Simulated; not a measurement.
Initial-state core-level shifts of the thorium ion Th+ when its valence configuration changes from [Rn] 6d1 7s2. Method: non-relativistic Kohn-Sham, SCAN, spin-unpolarised, spherical densities, point nucleus; meta-GGA in the generalised Kohn-Sham scheme; relativity is left out, which matters for an element this heavy; computed with a radial shooting solver on a logarithmic mesh with Libxc functionals. Shifts are changes of the shell-averaged eigenvalues in eV (positive: less bound); the change of the density at the nucleus, which sets a Mossbauer isomer shift, is in e/bohr^3, on a base of 5.258e+05.

valence                   3d       4d       4f       5d  density at nucleus
6d1 7s1 7p1           -0.844   -0.846   -0.846   -0.835              -11.78
6d1 7s1.5 7p0.5       -0.429   -0.430   -0.430   -0.424               -5.94
6d2 7s1               +2.514   +2.480   +2.479   +2.436              -15.15
7s2 7p1               -3.410   -3.369   -3.369   -3.288               +4.45
5f2 6d1              +15.776  +15.561  +15.643  +14.193              -43.22
6d1 7p2               -1.648   -1.653   -1.653   -1.630              -22.72
6d1 7s0.5 7p1.5       -1.249   -1.253   -1.253   -1.235              -17.37
5f0.5 6d1 7s1.5       +4.278   +4.202   +4.226   +3.764              -13.15
5f0.5 6d1 7s0.5 7p1   +3.428   +3.348   +3.373   +2.920              -23.73

Cost: 10 timed runs behind this took 0.14 to 0.36 s of wall time each (median 0.17 s), on one thread of Intel Xeon Platinum 8375C. The hosts were shared, so the times are rough.
